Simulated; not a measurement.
Values are calculated unless marked as measured or tabulated.
Problem. These are the eigenvalues of the occupied orbitals of an atom or ion with whole-number occupations (hartree). Level of theory: scalar-relativistic Kohn-Sham, r2SCAN, spin-polarised, spherical densities, finite nucleus; meta-GGA in the generalised Kohn-Sham scheme; Fermi nuclear charge, rms radius of each element as measured or else 0.836 A^(1/3) + 0.57 fm (a radial shooting solver on a logarithmic mesh with Libxc functionals).

1s up: -4324.505
1s down: -4324.504
2s up: -942.1674
2s down: -941.3162
2p up: -814.0783
2p down: -813.3647
3s up: -349.4191
3s down: -348.4762
3p up: -312.9102
3p down: -311.9743
3d up: -283.5534
3d down: -282.3287

Which element is it, and in what charge state? The configuration may be excited. Open shells, if any, are filled with parallel spins first.

Solution. Z = 91, protactinium, charge +66: Pa66+ in [Ar] 3d7. The list shows which subshells hold electrons but not how many an open one holds; the 1s level, -4324.5 hartree, gives Z - s = 93.0 by -(Z - s)^2/2, which with screening and relativity narrows Z to a few neighbours, and the depths of the outer levels then fix element, charge and occupations together.

Time and hardware: the run behind this took 0.13 s on one thread (processor not recorded).
